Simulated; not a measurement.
Reaction (formal exchange of groups at a C–C bond): `C=CC(=O)OCCCC` + `CCCCC` → `CCCC(CC)CC` + `C=CC(=O)OC`

Calculated with an electronic-structure code (gas phase, PBE0-D4/def2-TZVP geometries, no zero-point term in ΔE). CCSD(T)/CBS adds triple-zeta CCSD(T) − MP2 to the extrapolated MP2 energy (def2 sets, frozen cores). DFT in def2-TZVPP. B3LYP here is the variant with VWN-RPA as its local correlation; programs differ in this. Each species was taken in one conformer, which may not be the lowest.

```
             level  ΔE (kJ/mol)
         revPBE-D4          9.8
        r2SCANh-D4         12.5
             B3LYP         19.4
       HF/def2-SVP         22.8
     HF/def2-QZVPP         21.4
    MP2/def2-QZVPP          6.9
SCS-MP2/def2-QZVPP          9.4
      HF/CBS(def2)         21.4
```

(1) What does CCSD(T)/CBS give? (Best estimate.)

Largest T1 diagnostic among the species: 0.015.

Results:

(1) The program gave: +9.1 kJ/mol. The listed levels differ from it by 0.7, 3.4, 10.3, 13.7, 12.3, -2.2, 0.3, 12.3 kJ/mol.

Leaving LDA and LC-ωPBE aside and taking each functional with its dispersion term where it has one, the values, not all of them listed here, spread over 5.3 kJ/mol, from revPBE-D4 to B2PLYP. LDA lies −7.4 kJ/mol from PBE without D4. The D4 term adds −6.4 kJ/mol with B3LYP and −3.7 kJ/mol with PBE0; it sums over pairs of atoms, weighted by their polarisabilities, and B3LYP, whose exchange is more repulsive, gets the larger term. In def2-TZVPP, CCSD(T) changes the Hartree–Fock value by −12.4 kJ/mol (the triples alone add −1.6 kJ/mol) and MP2 changes it by −14.7 kJ/mol.

CCSD(T)/CBS has its own doubt, a few kJ/mol and more with outer-core shells, so smaller differences from it don't rank the levels.

Wall-clock times of runs on species here (12 to 26 atoms): LC-wPBE/def2-TZVPP single point (3 runs), 3.2 to 6 s each on one NVIDIA H100 GPU, with 2 to 6 threads; PBE0-D4/def2-TZVP vibrational analysis, 2.8 min on 4 threads. They ran on AMD EPYC 7R13 or Arm Neoverse V2 (where recorded). Some hosts and some GPUs were shared with other jobs. The program was a development build.
